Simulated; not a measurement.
Input:

Input:
```yaml
crystal:
  periodic: [false, false, false]
  atoms:
    - {symbol: Cl, position_ang: [-1.43370246, -0.17800052, 0.01936132]}
    - {symbol: C, position_ang: [-0.00925733, 0.60505668, -0.02645622]}
    - {symbol: Cl, position_ang: [1.43849366, -0.13515052, -0.00566873]}
    - {symbol: H, position_ang: [-0.02590629, 1.69322759, -0.07403672]}
basis:
  gaussian:
    orbitals: def2-SVP
hamiltonian:
  xc: {name: PBE0}
total_charge: 1
```

Task: Which total energy does the run end on?

Result: -958.06873 Eh (PBE0/def2-SVP). The basis has 55 functions.
